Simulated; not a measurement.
Trial structure: H11Si5 (intended: SMILES [SiH2][Si]([SiH3])([SiH3])[SiH3]), torsions set: Si3-Si2-Si4-H11 = 120 deg, Si3-Si2-Si5-H14 = 90 deg.

```xyz
16

Si    -1.1393    -0.2763     2.2147
Si    -0.0779    -0.0232     0.1846
Si    -0.0029     2.1676    -0.6757
Si    -1.1750    -1.3691    -1.3831
Si     2.1297    -0.7808     0.4278
H     -0.8394     0.6395     3.3237
H     -2.5889    -0.4747     2.2994
H      0.6299     3.0747     0.2850
H      0.7338     2.3092    -1.9349
H     -1.3512     2.6873    -0.9162
H     -0.3219    -2.4589    -1.8583
H     -2.3841    -1.9904    -0.8436
H     -1.5848    -0.6149    -2.5686
H      2.6976    -0.4736     1.7417
H      2.2391    -2.2312     0.2606
H      3.0353    -0.1851    -0.5575
```
Charge 0, spin multiplicity 2.

### Question
Describe the outcome of relaxing it with PBE0/def2-TZVP, unrestricted.

### Answer
After 28 energy evaluations the energy has fallen by 4.61 kcal/mol and the intended bonds are there. The end point (Cs): minimum. The set torsions now read 178, 62°.

Final geometry:
Bonds (Å): Si1–Si2 2.322, Si1–H6 1.490, Si1–H7 1.490, Si2–Si3 2.346, Si2–Si4 2.342, Si2–Si5 2.341, Si3–H8 1.488, Si3–H9 1.489, Si3–H10 1.488, Si4–H11 1.487, Si4–H12 1.488, Si4–H13 1.488, Si5–H14 1.488, Si5–H15 1.488, Si5–H16 1.488; angles (°): Si2–Si1–H6 114.2, Si2–Si1–H7 114.2, H6–Si1–H7 109.6, Si1–Si2–Si3 110.0, Si1–Si2–Si4 108.7, Si1–Si2–Si5 108.7, Si3–Si2–Si4 109.8, Si3–Si2–Si5 109.8, Si4–Si2–Si5 109.8, Si2–Si3–H8 109.9, Si2–Si3–H9 110.8, Si2–Si3–H10 110.0, H8–Si3–H9 108.7, H8–Si3–H10 108.8, H9–Si3–H10 108.7, Si2–Si4–H11 110.3, Si2–Si4–H12 110.3, Si2–Si4–H13 110.1, H11–Si4–H12 108.8, H11–Si4–H13 108.8, H12–Si4–H13 108.6, Si2–Si5–H14 110.2, Si2–Si5–H15 110.4, Si2–Si5–H16 110.1, H14–Si5–H15 108.8, H14–Si5–H16 108.6, H15–Si5–H16 108.8.

At the end point <S²> = 0.75. Bonds are judged by distance (1.2 times the sum of covalent radii, 1.32 for bridging hydrogen, 1.5 where pieces are held stiffly; atoms across a flat four-ring of two O, N, S or halogen bridges, and doubly bridged s-block atoms, are not joined).
